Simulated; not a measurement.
The numbers below are computed, except where a source is named.
Excited configurations of Ac: one electron is placed in a higher orbital outside [Rn] 7s2. The ground configuration is [Rn] 6d1 7s2. Level of theory: scalar-relativistic Kohn-Sham, r2SCAN, spin-polarised, spherical densities, finite nucleus; open shells are filled with parallel spins first (spin-orbit coupling, left out, can overturn this in heavy ions); meta-GGA in the generalised Kohn-Sham scheme; Fermi nuclear charge, rms radius 5.6697 fm (a radial shooting solver on a logarithmic mesh with Libxc functionals). Excitation = E - E(ground); binding = E(ion) - E, where the ion is the core of charge +1; n* = 1/sqrt(2 binding) in atomic units, and the quantum defect is n - n*.

| outer orbital | excitation (eV) | binding (eV) | n* | <r> (bohr) |
|---|---|---|---|---|
| 5f | 2.804 | 2.339 | 2.412 | 10.27 |
| 7p | 1.338 | 3.806 | 1.891 | 5.692 |
| 7d | 3.727 | 1.416 | 3.099 | 11.79 |
| 7f | 4.533 | 0.610 | 4.722 | 29.56 |

The Delta-SCF ionisation energy is 5.144 eV (NIST Atomic Spectra Database: 5.380 eV, measured). Self-interaction in the functional shifts the binding energies and quantum defects, so they are the method's values and not measured ones. Open shells are spherical and high-spin; term and fine-structure splittings are not resolved. Spin-orbit splitting is averaged out at the scalar-relativistic level.

Run times: 6 timed runs behind this took 0.26 to 4.4 s of wall time each (median 0.32 s), on one thread (processor not recorded).
